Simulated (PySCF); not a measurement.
## Which determinant of MgAt lies lowest?

Unrestricted PBE0; PySCF, scalar-relativistic core potentials, basis sets Mg def2-SVP, At def2-SVP with ECP60. Outer shells of the fragments: Mg 3s2; At 5d10 6s2 6p5.

Followed along the bond (rough minima from three points):

| 2Ms+1 | unpaired | ⟨S²⟩ at the start | R at minimum (Å) | Te (eV) |
| --- | --- | --- | --- | --- |
| 2 | σ ↑ | 0.75 | 2.71 | 0.00 |
| 4 | σ ↑, π ↑↑ | 3.75 | none in the scan | ≤ 4.28 |

Solutions found at the starting distance of 2.780 Å, counted from the lowest of them; the search is not exhaustive and high or unbound solutions are not listed, so other states can lie among these:

```
2Ms+1   unpaired   term  E (eV)  ⟨S²⟩  ⟨Lz²⟩  μ (D)
    2        σ ↑    ²Σ⁺    0.00  0.75   0.00  -3.34
    2        π ↑     ²Π    2.84  0.75   1.00   3.77
    2        π ↑     ²Π    2.86  0.77   1.00  -3.49
    4  σ ↑, π ↑↑  mixed    4.44  3.75   2.01   3.40
    4  σ ↑, π ↑↑  mixed    4.59  3.75   2.01   3.55
    4  σ ↑↑, π ↑     ⁴Π    5.47  3.75   1.00   2.53
    4  σ ↑↑, π ↑     ⁴Π    5.73  3.75   1.00   2.88
    4      σ ↑↑↑    ⁴Σ⁺    6.68  3.75   0.00   2.91
```

A term symbol is given only where ⟨S²⟩ and ⟨Lz²⟩ are close to those of a pure state; real π, δ and φ orbitals otherwise mix terms. A positive dipole means Mg(−)At(+).

These are scalar-relativistic numbers at best; spin–orbit coupling would shift them, the dissociation energy most. Counting both spins, an empty level lies below a filled one in some of these solutions, because spin and occupation are held.

Run time: the PySCF run behind this (2 atoms in its input) took 5.3 s on one thread of Arm Neoverse V1. The host was shared with other jobs, which can slow a run.
